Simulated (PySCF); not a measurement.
Compound: C₃H₁₄N₂OSi₃.
Numbering: `[SiH3:1][O:2][SiH2:3][CH2:4][SiH:5]1[NH:6][CH2:7][CH2:8][NH:9]1`

Probes without a nucleus sit at each ring's centroid and 1 Å off its mean plane on both sides; NICS is minus the shielding there, NICSzz its component along the normal. Level: GIAO PBE0/pcSseg-1 (PySCF, non-relativistic, gas phase) on the GFN2-xTB geometry, one conformer.

Ring bond lengths (Å), with Mayer bond orders in brackets: Si5–N6 1.734 (1.00), N6–C7 1.448 (0.98), C7–C8 1.536 (1.03), C8–N9 1.445 (0.97), N9–Si5 1.722 (0.98).

Problem. Give the NICS values of each ring in ppm.

Solution. 
```
           ring                                                      type  NICS(0)  NICS(1), two faces  NICS(1)zz, two faces  rms pucker (Å)  centre to ring atoms, mean (Å)
Si5–N6–C7–C8–N9  5-membered ring with 2 N and Si; formal bonds all single     -6.7         -2.9 / -2.7           -4.7 / -3.0            0.14                            1.32
```

Problem. What can be read from them?

Solution. 
- Si5–N6–C7–C8–N9: mean NICS(1)zz -3.9 ppm, shielded. Si5, C7, C8 have four or more neighbours, and the NICS criterion for π rings isn't applied.

Problem. Give the inner angles of the rings and the Hirshfeld charges of the ring atoms.

Solution. 
- Si5–N6–C7–C8–N9: Si5 94.7° (+0.409 e), N6 107.1° (-0.264 e), C7 109.4° (-0.027 e), C8 105.2° (-0.033 e), N9 111.8° (-0.254 e); sum 528.3° against 540° for a flat convex ring.

Problem. What are the shieldings of the ring atoms and their hydrogens in the same run (means over atoms taken as equivalent)?

Solution. 
```tsv
atoms	environment	σ isotropic (ppm)
Si5	SiH silicon	355.2
N6 (×2)	silicon-bound nitrogen	236.1
C7 (×2)	sp3 carbon bound to nitrogen	138.7
H on Si5	Si–H hydrogen	26.41
H on N6 (×2)	N–H hydrogen	31.19
H on C7 (×2)	methylene hydrogen	28.50
H on C7 (×2)	methylene hydrogen	28.51
```

Cost: the PBE0/pcSseg-1 NMR shielding run behind this (23 atoms in its input) took 64 s of wall time on one thread (processor not recorded).
